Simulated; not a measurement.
Si II, configuration [Ne] 3s2 3d1 (not the ground configuration). All-electron calculation, non-relativistic Kohn-Sham, PBE, spin-unpolarised, spherical densities, point nucleus. Program: a radial shooting solver on a logarithmic mesh with Libxc functionals.

Local quantities along the radius. ELF = 1/(1 + alpha^2) is the electron localisation function; alpha = (tau - tau_W)/tau_unif compares the Pauli kinetic energy density with that of the uniform gas; 4 pi r^2 rho is in e/bohr; s = |grad rho|/(2 (3 pi^2)^(1/3) rho^(4/3)) is the reduced gradient.

r (bohr)	ELF	alpha	4 pi r^2 rho	s
0.008039	1.000	0.009772	1.148	0.4035
0.01055	1.000	0.01075	1.844	0.4128
0.01374	1.000	0.01214	2.859	0.4249
0.01803	1.000	0.01430	4.369	0.4417
0.02367	1.000	0.01776	6.431	0.4644
0.03082	0.999	0.02340	8.936	0.4947
0.04046	0.999	0.03400	11.79	0.5378
0.0531	0.997	0.05554	14.34	0.5982
0.06915	0.990	0.1030	15.73	0.6793
0.09076	0.950	0.2304	15.32	0.7887
0.1182	0.748	0.5801	13.19	0.8939
0.1551	0.330	1.424	10.59	0.8694
0.2036	0.208	1.954	9.650	0.5525
0.2651	0.416	1.185	11.23	0.3042
0.348	0.742	0.5891	13.73	0.3360
0.4568	0.859	0.4056	13.94	0.4944
0.5948	0.855	0.4123	10.71	0.7270
0.7807	0.666	0.7087	5.864	1.089
1.025	0.160	2.295	2.526	1.369
1.334	0.104	2.930	1.510	0.8051
1.752	0.576	0.8574	1.421	0.6376
2.299	0.562	0.8825	1.099	1.008
2.994	0.155	2.336	0.6098	1.433
3.929	0.034	5.338	0.2895	1.688
5.158	0.017	7.625	0.1369	2.121
6.716	0.007	11.66	0.05138	3.519
8.815	0.001	27.39	0.01064	7.593
11.57	0.000	114.6	0.0009451	21.61

On this mesh the ELF has minima near r = 0.20, 1.2 bohr, which separate the shells, and maxima near 0.52 (0.87), 2.0 (0.68).

The calculation behind this took 0.1 s (wall time) on one thread of Arm Neoverse N1. The host was shared with other jobs.
